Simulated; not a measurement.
Species: Ti V. Configuration: [He] 2s2 2p5.5 3s2 3p6 4p0.5 (fractional occupations, a model configuration). All-electron calculation, Dirac Kohn-Sham, LDA (Slater exchange, Perdew-Wang correlation), spin-unpolarised, spherical densities, finite nucleus; open shells fill j = l - 1/2 first; Fermi nuclear charge, rms radius 3.5921 fm. Program: a radial shooting solver on a logarithmic mesh with Libxc functionals.

Normalised radial functions P(r) = r R(r) (large component), r in bohr:

```
   r/bohr * 3p3/2, o 4p1/2 (the largest magnitude, 1.07, reaches the edge; | marks zero, & curves that meet)
 0.007364                             &
 0.009513                             &
  0.01239                             &
    0.016                             o*
  0.02083                             |&
  0.02691                             |o*
  0.03505                             |o *
  0.04527                             | o *
  0.05895                             |  o  *
  0.07614                             |   o   *
  0.09836                             |    o     *
   0.1281                             |     o      *
   0.1654                             |     o        *
   0.2154                             |     o      *
   0.2783                             |  o     *
   0.3624                            o*
   0.4681                  *     o    |
   0.6095        *           o        |
   0.7873  *                o         |
    1.017   *                    o    |
    1.324          *                  |   o
    1.711                  *          |            o
    2.228                         *   |                 o
    2.877                            *|               o
    3.747                             *         o
     4.84                             *   o
    6.302                             *o
    8.141                             &
```

3p3/2: eigenvalue -96.306 eV, 1 radial node at r = 0.364 bohr, <r> = 0.996 bohr, 90 % of the charge inside 1.51 bohr. 4p1/2: eigenvalue -33.497 eV, 2 radial nodes at r = 0.348, 1.20 bohr, <r> = 2.55 bohr, 90 % of the charge inside 3.67 bohr.

Timing: the calculation behind this took 0.07 s of wall time on one thread (processor not recorded).
